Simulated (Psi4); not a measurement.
The Psi4 input:
```
memory 2 GB

molecule {
1 1
  O    -0.61319824    1.18992875   -0.52105989
  S    -0.12090200   -0.00478382   -0.00062349
  O    -0.79725414   -1.12276981    0.46133612
  O     1.39317081   -0.12325721    0.08327097
  H     2.07268455    0.52532719   -0.17840183
}

set basis 6-311++g**

energy('pbe0')
print_variables()
```

### Question
What is the computed nuclear repulsion energy (Psi4 1.11 with PBE0/6-311++G**)?

### Answer
193.9199 Eh

### Question
What is the computed total energy (PBE0/6-311++G**)?

### Answer
-623.7008 Eh

### Question
Predict the number of basis functions from PBE0/6-311++G**.

### Answer
103
